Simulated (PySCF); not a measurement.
Here is a job for PySCF, on a molecule with one C–H bond (C4–H11) stretched to about 2.4 times its normal length.
```python
from pyscf import gto, scf, mcscf
import numpy

mol = gto.M(
    atom='''
Si    0.804833    0.537749   -0.423762
C     2.133808   -0.529458    0.401951
N    -0.738432    0.044601    0.158364
C    -1.901979    0.847330   -0.118284
C    -1.081892   -1.333525    0.407540
H     0.985761    0.446067   -1.888631
H     0.923017    1.944138   -0.021326
H     1.980848   -0.608668    1.473706
H     2.166927   -1.534314   -0.007988
H     3.110366   -0.085075    0.241308
H    -3.125430    0.075171   -2.318733
H    -1.609763    1.887101   -0.235151
H    -2.612779    0.770544    0.709654
H    -0.188730   -1.900497    0.651608
H    -1.777072   -1.394237    1.250775
H    -1.565087   -1.797425   -0.461928
''',
    basis='sto-3g',
    charge=0,
    spin=0,
    verbose=4,
)

mf = scf.RHF(mol)
mf.kernel()
mc = mcscf.CASSCF(mf, 2, 2)
mc.fix_spin_(ss=0.0)
mc.kernel()
occ = numpy.linalg.eigvalsh(mc.fcisolver.make_rdm1(mc.ci, mc.ncas, mc.nelecas))[::-1]
ss = mc.fcisolver.spin_square(mc.ci, mc.ncas, mc.nelecas)[0]
print('natural occupations', occ.round(4), ' <S^2>', round(ss, 4))
```

What does this run give for the SCF-reference dipole moment, natural occupations of the active orbitals, total energy, SCF-reference HOMO-LUMO gap, SCF-reference Mulliken (on the basis functions themselves) charges in atom order, SCF-reference HOMO energy?


The SCF-reference dipole moment comes out as 3.03 D and the natural occupations of the active orbitals is 1.30, 0.70. The total energy is -457.8312 Eh, the SCF-reference HOMO-LUMO gap is 7.55 eV and the SCF-reference Mulliken (on the basis functions themselves) charges in atom order comes out as Si1 0.91, C2 -0.37, N3 -0.44, C4 0.00, C5 -0.08, H6 -0.16, H7 -0.16, H8 0.06, H9 0.06, H10 0.06, H11 -0.19, H12 0.06, H13 0.06, H14 0.06, H15 0.07, H16 0.07. The SCF-reference HOMO energy comes out as -3.89 eV.
